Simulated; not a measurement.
Exchange energies: the exact (Fock) value of the Kohn-Sham orbitals and density-functional approximations, in hartree. Species: Mg [Ne] 3s2; Kr [Kr]; Cn [Rn] 5f14 6d10 7s2. Method: non-relativistic Kohn-Sham, LDA (Slater exchange, Perdew-Wang correlation), spin-polarised, spherical densities, point nucleus; computed with a radial shooting solver on a logarithmic mesh with Libxc functionals. Every spin shell is full or empty, so the densities are truly spherical. Functionals are evaluated on that one density, not self-consistently.

[
 {"functional": "exact", "Mg": "-15.9138", "Kr": "-93.6838", "Cn": "-595.151"},
 {"functional": "LDA", "Mg": "-14.563", "Kr": "-88.536", "Cn": "-575.65"},
 {"functional": "PBE", "Mg": "-15.860", "Kr": "-93.319", "Cn": "-593.08"},
 {"functional": "revPBE", "Mg": "-15.939", "Kr": "-93.489", "Cn": "-593.45"},
 {"functional": "RPBE", "Mg": "-15.968", "Kr": "-93.554", "Cn": "-593.60"},
 {"functional": "OPTX", "Mg": "-15.928", "Kr": "-94.525", "Cn": "-608.56"},
 {"functional": "AM05", "Mg": "-14.752", "Kr": "-88.945", "Cn": "-576.48"},
 {"functional": "SOGGA", "Mg": "-15.341", "Kr": "-91.330", "Cn": "-585.68"},
 {"functional": "B86b", "Mg": "-15.966", "Kr": "-93.766", "Cn": "-594.84"},
 {"functional": "G96", "Mg": "-15.948", "Kr": "-94.015", "Cn": "-597.87"},
 {"functional": "TPSS", "Mg": "-15.990", "Kr": "-93.605", "Cn": "-592.05"},
 {"functional": "revTPSS", "Mg": "-15.891", "Kr": "-92.948", "Cn": "-589.83"},
 {"functional": "SCAN", "Mg": "-15.973", "Kr": "-93.940", "Cn": "-594.80"},
 {"functional": "Tao-Mo", "Mg": "-15.947", "Kr": "-93.079", "Cn": "-590.15"},
 {"functional": "TASK", "Mg": "-15.451", "Kr": "-91.435", "Cn": "-585.56"}
]

Run times: 3 timed runs behind this took 0.13 to 0.39 s of wall time each, on one thread (processor not recorded).
